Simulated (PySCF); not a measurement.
Magnetic shielding above rings: a mixed set.

Definitions: NICS(0) = −σiso at the ring centroid; NICS(1) = −σiso and NICS(1)zz = −σzz at ±1 Å along the ring normal z. Level: GIAO PBE0/pcSseg-1 (PySCF, non-relativistic, gas phase) on the GFN2-xTB geometries, one conformer each. Atom numbers follow the mapped SMILES.

Question: Order these rings by mean NICS(1)zz, lowest (most negative) first (ppm).
A. ring C5–C6–C7–P8–C9–N10 in `[CH3:1][C:2]([CH3:3])([CH3:4])[c:5]1[cH:6][cH:7][p:8][cH:9][n:10]1`
B. ring C2–C3–C4–P5–C7–C8 in `[O:1]=[C:2]1[CH2:3][CH2:4][P:5]([PH2:6])[CH2:7][CH2:8]1`
C. ring N6–C7–C8–C9–C10 in `[CH3:1][C@@H:2]1[C@H:3]([CH3:4])[P:5]1[n:6]1[cH:7][cH:8][cH:9][cH:10]1`
D. ring C1–C2–N3–N4–N5 in `[cH:1]1[cH:2][nH:3][n:4][n:5]1`
E. ring N2–C3–C4–O5–C6 in `[CH3:1][n+:2]1[cH:3][cH:4][o:5][cH:6]1` (charge +1)

Answer: D (-36.5), C (-28.3), E (-26.9), A (-25.4), B (1.9).

```csv
SMILES,ring,NICS(0),NICS(1),NICS(1)zz,HOMA,rms pucker (Å),ring atoms with four or more neighbours
c1c[nH]nn1,5-membered ring with 3 N; formal bonds all aromatic,-14.5,-13.9,-36.5,0.94,0.00,0
C[C@@H]1[C@H](C)P1n1cccc1,5-membered ring with N; formal bonds all aromatic,-13.9,-11.2,-28.3,0.85,0.01,0
C[n+]1ccoc1,5-membered ring with N and O; formal bonds all aromatic,-12.6,-10.0,-26.9,0.71,0.00,0
CC(C)(C)c1ccpcn1,6-membered ring with N and P; formal bonds all aromatic,-6.3,-10.6,-25.4,0.90,0.00,0
O=C1CCP(P)CC1,6-membered ring with P; formal bonds all single,-0.4,-1.5,1.9,–,0.25,4
```

NICS(0) gives the same order. The isotropic NICS(1) gives another order. Over the 4 rings with a HOMA value its correlation coefficient with NICS(1)zz is -0.52. HOMA uses Krygowski's 1993 parameters; it is left out where a ring has a four-coordinate atom, a triple bond, no multiple bond or a kind of bond without parameters. NICS(1) and NICS(1)zz are means over the two faces.

Cost: 5 timed runs behind this (PBE0/pcSseg-1 NMR shielding; inputs of 8 to 22 atoms) needed 4.7 s to 3.5 min of wall time each (median 1.7 min), on one thread (processor not recorded).
